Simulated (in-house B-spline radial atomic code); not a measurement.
Ionisation energies with and without relativity, with size and susceptibility from the Dirac run. Dirac energy differences include first-order Breit, QED and recoil terms. NIST's values go from ground level to ground level; the uncertainty of those that are theory runs from under 0.1 % in few-electron ions to several per cent in heavy many-electron ones. Computed with an all-electron radial atomic-structure program (B-spline basis): non-relativistic Hartree-Fock and Dirac-Hartree-Fock, averages of the configuration (point nuclei without relativity, finite nuclei with it).

For ions that NIST doesn't list, the configuration is carried over from the isoelectronic series.

```
 ion       configuration  configuration after  ionisation non-relativistic (eV)  ionisation Dirac Breit and QED (eV)  tabulated value (eV)  tabulated kind  radius at density 0.001 (bohr)  diamagnetic susceptibility (10⁻⁶ cm³/mol)
 F3+        [He] 2s2 2p2         [He] 2s2 2p1                             85.18                                85.17                87.175  semi-empirical                           2.236                                    -2.8289
Mg3+        [He] 2s2 2p5         [He] 2s2 2p4                            109.99                               109.97              109.2654  semi-empirical                           2.011                                    -2.9046
Sc3+        [Ne] 3s2 3p6         [Ne] 3s2 3p5                             72.48                                72.49               73.4894        measured                           2.722                                    -9.9259
Cu3+            [Ar] 3d8             [Ar] 3d7                             57.49                                57.09                 57.38  semi-empirical                           2.582                                    -9.9924
Tb3+            [Xe] 4f8             [Xe] 4f7                                 ?                                    ?                     ?  semi-empirical                               ?                                          ?
Yb3+           [Xe] 4f13            [Xe] 4f12                                 ?                                    ?                     ?  semi-empirical                               ?                                          ?
Pb3+  [Xe] 4f14 5d10 6s1       [Xe] 4f14 5d10                             35.88                                40.51              42.33256        measured                           3.402                                    -31.236
Fm3+           [Rn] 5f11            [Rn] 5f10                             49.58                                39.64                  39.3  semi-empirical                           3.299                                    -37.882
Cn3+   [Rn] 5f14 6d7 7s2    [Rn] 5f14 6d6 7s2                             53.24                                47.65                     -               -                           3.677                                    -45.611
```

Task: Fill in the row of Tb3+.

Result: ionisation non-relativistic (eV): 45.13; ionisation Dirac Breit and QED (eV): 40.17; tabulated value (eV): 39.33; radius at density 0.001 (bohr): 3.208; diamagnetic susceptibility (10⁻⁶ cm³/mol): -27.368.

Task: Fill in the row of Yb3+.

Result: ionisation non-relativistic (eV): 47.78; ionisation Dirac Breit and QED (eV): 41.74; tabulated value (eV): 43.61; radius at density 0.001 (bohr): 3.063; diamagnetic susceptibility (10⁻⁶ cm³/mol): -25.371.

Cost: 36 timed runs behind this took 0.02 to 2.4 s of wall time each (median 0.48 s), on one thread (processor not recorded).
